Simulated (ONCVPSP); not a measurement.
# At (Z = 85) ONCV: all-electron and pseudo phase curves

At (Z = 85), optimised norm-conserving Vanderbilt (ONCV), made with ONCVPSP 4.0.1 (PBE, scalar-relativistic). Core [Kr] 4d10 4f14, reference 5s2 5p6 5d10 6s2 6p5. Waves: 5s+6s: rc 1.50 bohr, ncon 4, nbas 8, qcut 10.2 1/bohr, 2 projectors; 5p+6p: rc 1.50 bohr, ncon 5, nbas 10, qcut 8.3 1/bohr, 2 projectors; 5d: rc 1.50 bohr, ncon 4, nbas 9, qcut 10.1 1/bohr, 2 projectors, debl 0.3 Ha. Local part: polynomial inside 1.45 bohr (lpopt 5, dvloc0 -1 Ha). Core correction: polynomial model core, fcfact 0.6.

In the d channel the program set the typed energies aside and used -1.456, 0.250 Ha.

The phase is arctan(r·R′/R) of the radial function R(r), unwrapped; energies in Ha, scanned from -8 to 5 Ha. A pole is an energy at which the radial function vanishes at the test radius. The pseudo phase is shifted by a multiple of π to meet the all-electron one at the reference energy, and phase errors are pseudo minus all-electron; the curves can meet again beyond the range given. Levels narrower than the energy grid can be missing from the lists of poles.

**Question.** For each channel, where are the poles, and over which energies does the pseudopotential scatter like the atom?

**Answer.**

```json
{"channel": "s", "radius (bohr)": "1.53", "reference energy (Ha)": "-0.71", "poles, all-electron": "-6.69", "poles, pseudo": "-6.69, 4.56", "unbroken range about the reference energy with phases within 0.05 rad": "the whole range", "phase error 1 Ha above the reference energy (rad)": "-0.001"}
{"channel": "p", "radius (bohr)": "1.53", "reference energy (Ha)": "-0.25", "poles, all-electron": "-3.88", "poles, pseudo": "-3.88", "unbroken range about the reference energy with phases within 0.05 rad": "the whole range", "phase error 1 Ha above the reference energy (rad)": "-0.001"}
{"channel": "d", "radius (bohr)": "1.53", "reference energy (Ha)": "-1.46", "poles, all-electron": "-0.41", "poles, pseudo": "-0.41", "unbroken range about the reference energy with phases within 0.05 rad": "the whole range", "phase error 1 Ha above the reference energy (rad)": "-0.000"}
```

Phases in the d channel:

```
E (Ha)  all-electron  pseudo
 -7.96         1.351   1.351
 -7.24         1.334   1.334
 -6.52         1.312   1.312
 -5.80         1.283   1.283
 -5.08         1.242   1.242
 -4.36         1.177   1.177
 -3.64         1.056   1.056
 -2.92         0.749   0.748
 -2.20        -0.327  -0.327
 -1.48        -1.235  -1.235
 -0.76        -1.501  -1.501
 -0.04        -1.628  -1.628
  0.68        -1.722  -1.722
  1.40        -1.818  -1.818
  2.12        -1.949  -1.950
  2.84        -2.188  -2.189
  3.56        -2.755  -2.760
  4.28        -3.679  -3.687
  5.00        -4.175  -4.180
```

Run time: the ONCVPSP run behind this took 6.7 s of wall time on one thread (processor not recorded). Command: `oncvpsp.x < At.dat > At.out`.
